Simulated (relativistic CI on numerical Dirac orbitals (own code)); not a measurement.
## Electric-dipole lines of Ac⁴²⁺

Method of calculation: Dirac-Coulomb-Breit CI, orbitals from a KLI potential per configuration, QED by a radiative potential, unscaled Slater integrals (own radial code, finite nucleus).

Configurations in the expansion (outside the closed core [Ar] 3d10): 4s2 4p6 4d10 4f, 4s2 4p6 4d9 4f2, 4s2 4p6 4d10 5s, 4s2 4p5 4d10 4f2, 4s2 4p6 4d10 5p, 4s 4p6 4d10 4f2, 4s2 4p6 4d10 5d, 4s2 4p6 4d9 4f 5s, 4s2 4p6 4d10 5f, 4s2 4p6 4d9 4f 5p, 4s2 4p6 4d10 5g, 4s2 4p6 4d10 6s, 4s2 4p5 4d10 4f 5s, 4s2 4p6 4d10 6p, 4s2 4p6 4d9 4f 5f, 4s2 4p6 4d10 6d, 4s2 4p6 4d10 6f, 4s 4p6 4d10 5s2, 4s2 4p6 4d10 7s, 4s2 4p5 4d10 4f 5d, 4s2 4p6 4d10 7p, 4p6 4d10 4f3, 4p6 4d9 4f4, 4p5 4d10 4f4. Double excitations out of closed p, d and f shells are left out; levels of such configurations are missing from the list, as are those of other unlisted configurations, and high levels can miss mixing partners. These lack a partner that the ground configuration has and come out too high: 4s2 4p6 4d9 4f 5s, 4s2 4p6 4d9 4f 5p, 4s2 4p5 4d10 4f 5s, 4s2 4p6 4d9 4f 5f, 4s2 4p5 4d10 4f 5d.

| λ vac (Å) | Lower | Upper | A (s⁻¹) | E lower (eV) | E upper (eV) |
| --- | --- | --- | --- | --- | --- |
| 12.845 | 4s2 4p6 4d10 4f 2F°_7/2 [2] | 4s2 4p5 4d10 4f 5s 2F_7/2 [371] | 5.79e+12 | 12.474 | 977.686 |
| 12.874 | 4s2 4p6 4d10 4f 2F°_5/2 [1] | 4s2 4p5 4d10 4f 5s 2F_5/2 [355] | 6.37e+12 | 0.000 | 963.036 |
| 12.955 | 4s2 4p6 4d10 4f 2F°_7/2 [2] | 4s2 4p5 4d10 4f 5s 2G_9/2 [362] | 5.93e+12 | 12.474 | 969.484 |
| 13.682 | 4s2 4p6 4d10 4f 2F°_5/2 [1] | 4s2 4p6 4d10 5g 2G_7/2 [335] | 2.95e+13 | 0.000 | 906.184 |
| 13.853 | 4s2 4p6 4d10 4f 2F°_7/2 [2] | 4s2 4p6 4d10 5g 2G_9/2 [336] | 3.02e+13 | 12.474 | 907.470 |
| 15.132 | 4s2 4p6 4d10 4f 2F°_5/2 [1] | 4s2 4p6 4d9 4f 5p 2G_7/2 [262] | 4.44e+12 | 0.000 | 819.327 |
| 15.163 | 4s2 4p6 4d10 4f 2F°_7/2 [2] | 4s2 4p6 4d9 4f 5p 2G_9/2 [289] | 4.04e+12 | 12.474 | 830.159 |
| 15.836 | 4s2 4p6 4d10 4f 2F°_7/2 [2] | 4s2 4p6 4d9 4f 5p 2F_7/2 [237] | 3.92e+12 | 12.474 | 795.406 |
| 33.009 | 4s2 4p6 4d10 4f 2F°_5/2 [1] | 4s2 4p6 4d9 4f2 2F_5/2 [107] | 1.01e+13 | 0.000 | 375.602 |
| 33.235 | 4s2 4p6 4d10 4f 2F°_5/2 [1] | 4s2 4p6 4d9 4f2 2D_3/2 [105] | 8.33e+12 | 0.000 | 373.048 |
| 33.238 | 4s2 4p6 4d10 4f 2F°_7/2 [2] | 4s2 4p6 4d9 4f2 2D_5/2 [109] | 9.25e+12 | 12.474 | 385.492 |
| 33.250 | 4s2 4p6 4d10 4f 2F°_7/2 [2] | 4s2 4p6 4d9 4f2 2F_7/2 [108] | 9.74e+12 | 12.474 | 385.358 |
| 34.283 | 4s2 4p6 4d10 4f 2F°_7/2 [2] | 4s2 4p6 4d9 4f2 2G_9/2 [106] | 6.18e+12 | 12.474 | 374.124 |
| 34.996 | 4s2 4p6 4d10 4f 2F°_5/2 [1] | 4s2 4p6 4d9 4f2 2G_7/2 [101] | 5.05e+12 | 0.000 | 354.280 |
| 41.855 | 4s2 4p6 4d9 4f2 2L_17/2 [36] | 4s2 4p5 4d10 4f2 2K°_15/2 [137] | 1.40e+12 | 296.555 | 592.779 |
| 41.888 | 4s2 4p6 4d9 4f2 2K_13/2 [6] | 4s2 4p5 4d10 4f2 2I°_11/2 [115] | 1.46e+12 | 273.622 | 569.615 |
| 41.899 | 4s2 4p6 4d9 4f2 4K_17/2 [22] | 4s2 4p5 4d10 4f2 4I°_15/2 [127] | 1.40e+12 | 287.706 | 583.620 |
| 41.945 | 4s2 4p6 4d9 4f2 4K_15/2 [16] | 4s2 4p5 4d10 4f2 4I°_13/2 [123] | 1.42e+12 | 283.114 | 578.703 |
| 42.082 | 4s2 4p6 4d9 4f2 4I_11/2 [9] | 4s2 4p5 4d10 4f2 4H°_9/2 [117] | 1.05e+12 | 277.057 | 571.680 |
| 42.104 | 4s2 4p6 4d9 4f2 4H_13/2 [20] | 4s2 4p5 4d10 4f2 4G°_11/2 [125] | 1.26e+12 | 286.315 | 580.783 |

Terms are leading LS components. Brackets give the number of a level in order of energy, since labels repeat. The list gives strong lines, with weight on those to low levels, without lines whose two gauges differ by over a factor of 2.5, among the lowest 400 of 2364 levels, so that lines to higher ones, which can be the strongest, are missing. Levels whose partners in the same complex of configurations lie outside the list can be far off, and so can their lines. Rates are taken at the computed energies, electric ones in the length gauge.

At this charge energies of transitions that change n are usually good to better than 1 %, and those within a shell (Δn = 0) to a few per cent.

LS names give the leading component of a level, which can be under half, so a name can repeat, a term be missing and a line seem to break the LS rules.

Timing: the calculation behind this took 3 s of wall time on one thread of Arm Neoverse V1. The host was shared with other jobs, which can slow a run.
